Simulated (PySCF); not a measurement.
Species: [WO3F]- (charge -1 and singlet state).
Cartesian coordinates in Å at the PBE0-D3(BJ)/def2-SVP level; atoms count from 1:
```
atom  x, y, z in Å
W1     0.011    0.023    0.012
O2    -0.027   -0.062    1.752
O3     1.665    0.175   -0.515
O4    -0.885    1.423   -0.511
F5    -0.764   -1.559   -0.737
```

The closed-shell ground state was solved at several levels (PySCF, density fitting, gas phase). Atoms past krypton carry effective core potentials; spin–orbit coupling is left out. No diffuse functions stand in pcSseg-1 (def2-TZVP on W), which bears on an anion's orbital energies.

| level | basis functions | total energy (Eh) | HOMO (eV) | LUMO (eV) | gap (eV) |
| --- | --- | --- | --- | --- | --- |
| CAM-B3LYP/def2-SVPD | 127 | -392.5370 | -4.90 | 4.38 | 9.28 |
| PBE0/pcSseg-1 (def2-TZVP on W) | 108 | -392.5597 | -3.10 | 4.48 | 7.58 |

Problem. Estimate the row for KT2/pcSseg-1 (def2-TZVP on W), a basis of 108 functions; the other rows only guide the guess.

Solution. Total energy -397.7470 Eh, HOMO -1.56 eV, LUMO 3.64 eV, gap 5.20 eV.

Problem. Over all these levels, which gives the widest orbital gap and which the narrowest?

Solution. CAM-B3LYP/def2-SVPD (range-separated hybrid) has the widest, 9.28 eV, and KT2/pcSseg-1 (def2-TZVP on W) (GGA) the narrowest, 5.20 eV. Functional and basis both differ between the two, so the spread mixes both effects.

Wall time of the runs with 5 atoms in the input: PBE0/pcSseg-1 W:def2-TZVP NMR shielding, 4.6 s; KT2/pcSseg-1 W:def2-TZVP NMR shielding, 7.6 s; TDDFT CAM-B3LYP/def2-SVPD, 10 s. They ran on one thread (processor not recorded). The times give a sense of scale, and aren't a controlled comparison.
